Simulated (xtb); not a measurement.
Input for xtb:
```
$ xtb mol.xyz --gfn 2 --uhf 2 --opt vtight --json

# file mol.xyz
3

Si    -0.05689870     0.00959607     0.95100312
Br     0.91036693    -1.42533671    -0.44984213
Br    -0.98021632     1.47048533    -0.48054790
```

Predict the total energy at the end of the optimisation from GFN2-xTB in xtb 6.7.1.

-268.1625 eV

Estimate the dipole moment that GFN2-xTB returns for this input.

2.40 D
